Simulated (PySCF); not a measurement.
Ranking problems on computed properties.

All species are isolated and taken at one optimised geometry, non-relativistic unless stated. Electronic properties by PySCF.

The conformers computed, where there is a choice (atom-mapped SMILES and torsion angles):
- `[CH3:1][CH2:2][C@H:3]1[CH2:4][Si@:5]([F:6])([O:7][SiH3:8])[CH2:9]1`: C1–C2–C3–C4 177°, C4–Si5–O7–Si8 137°
- `[F:1][CH2:2][C:3]1([O:4][CH2:5][SiH3:6])[CH2:7][SiH2:8][CH2:9]1`: F1–C2–C3–O4 78°, C2–C3–O4–C5 -61°, C3–O4–C5–Si6 -161°
- `[CH:1]#[C:2]/[CH:3]=[C:4](/[C:5]([CH3:6])=[O:7])[SiH:8]([CH3:9])[CH3:10]`: C3–C4–C5–C6 -30°, C3–C4–Si8–C9 -97°
- `[CH2:1]=[C:2]([F:3])[CH2:4][Si@@:5]([CH3:6])([SiH3:7])[NH:8][CH3:9]`: C1–C2–C4–Si5 -108°, C2–C4–Si5–C6 166°, C4–Si5–N8–C9 61°
- `[CH2:1]=[CH:2][SiH2:3][C:4]#[C:5][SiH2:6][CH2:7][CH3:8]`: C1–C2–Si3–C4 0°, C5–Si6–C7–C8 -177°
- `[CH3:1][SiH2:2][CH2:3][C@H:4]([SiH2:5][F:6])[C:7]([CH3:8])=[O:9]`: C1–Si2–C3–C4 141°, Si2–C3–C4–Si5 169°, C3–C4–Si5–F6 54°, C3–C4–C7–C8 178°
- `[H]/[C:1]=[C:2](/[F:3])[S:4][CH:5]([C:6]#[N:7])[C:8]#[N:9]`: C1–C2–S4–C5 74°, C2–S4–C5–C6 -71°
- `[CH2:1]=[CH:2][CH2:3][C@@H:4]([SiH3:5])[CH2:6][SiH2:7]`: C1–C2–C3–C4 115°, C2–C3–C4–Si5 58°, C3–C4–C6–Si7 -68°

The conformers of `CNC[Si@@H]1CC[Si@H](S)N1`, `C=C[Si@@H](S[SiH2]N)N(C)C`, `C=C(C)[Si@@H](F)[SiH2]CCN` and `CN[Si@@H]1CC[Si@@H](S)NC1` aren't listed.

**Question.** Rank by HOMO–LUMO gap, lowest first (PBE0/pcSseg-1 at GFN2-xTB geometries).
A. `CNC[Si@@H]1CC[Si@H](S)N1`
B. `CC[C@H]1C[Si@](F)(O[SiH3])C1`
C. `C#C/C=C(/C(C)=O)[SiH](C)C`
D. `FCC1(OC[SiH3])C[SiH2]C1`

**Answer.** C (5.18 eV), A (7.18 eV), D (7.57 eV), B (7.94 eV).

**Question.** Rank by dipole moment, highest first (PBE0/pcSseg-1 at GFN2-xTB geometries).
A. `C=C[SiH2]C#C[SiH2]CC`
B. `FCC1(OC[SiH3])C[SiH2]C1`
C. `C[SiH2]C[C@H]([SiH2]F)C(C)=O`
D. `C=C(F)C[Si@@](C)([SiH3])NC`

**Answer.** C (2.77 D), D (2.29 D), B (1.18 D), A (0.58 D).

**Question.** Give the two extremes of that set in atomic units.

**Answer.** `C=C[SiH2]C#C[SiH2]CC`: 0.23 au; `C[SiH2]C[C@H]([SiH2]F)C(C)=O`: 1.09 au.

**Question.** Rank by smallest rotational constant, lowest first (GFN2-xTB).
A. `[H]/[C]=C(/F)SC(C#N)C#N` [radical]
B. `CC[C@H]1C[Si@](F)(O[SiH3])C1`
C. `C=C(F)C[Si@@](C)([SiH3])NC`
D. `C=CC[C@@H]([SiH3])C[SiH2]` [radical]
E. `C=C[SiH2]C#C[SiH2]CC`
F. `FCC1(OC[SiH3])C[SiH2]C1`

**Answer.** E (0.404 GHz), B (0.492 GHz), F (0.558 GHz), C (0.685 GHz), D (0.816 GHz), A (1.043 GHz).

**Question.** Rank by HOMO energy, highest first (PBE0/pcSseg-1 at GFN2-xTB geometries).
A. `CN(C)[Si@H](S[SiH2]N)C=C`
B. `CC[C@H]1C[Si@](F)(O[SiH3])C1`
C. `C=C(C)[Si@@H](F)[SiH2]CCN`
D. `CN[Si@@H]1CC[Si@@H](S)NC1`
E. `O(C[SiH3])C1(C[SiH2]C1)CF`
F. `C=C[SiH2]C#C[SiH2]CC`
G. `C[SiH2]C[C@H]([SiH2]F)C(C)=O`
H. `C=C(F)C[Si@@](C)([SiH3])NC`

**Answer.** A (-6.39 eV), H (-6.56 eV), D (-6.74 eV), C (-6.90 eV), E (-7.31 eV), G (-7.63 eV), B (-7.75 eV), F (-7.89 eV).

**Question.** Give the two extremes of that set in hartree.

**Answer.** `C=C[SiH2]C#C[SiH2]CC`: -0.290 Eh; `C=C[Si@@H](S[SiH2]N)N(C)C`: -0.235 Eh.

Time and hardware: 12 timed runs behind this (inputs of 11 to 23 atoms) took 59 s to 2.5 min of wall time each (median 1.7 min), on one thread of various Arm Neoverse processors. The hosts were shared with other jobs, which can slow a run.
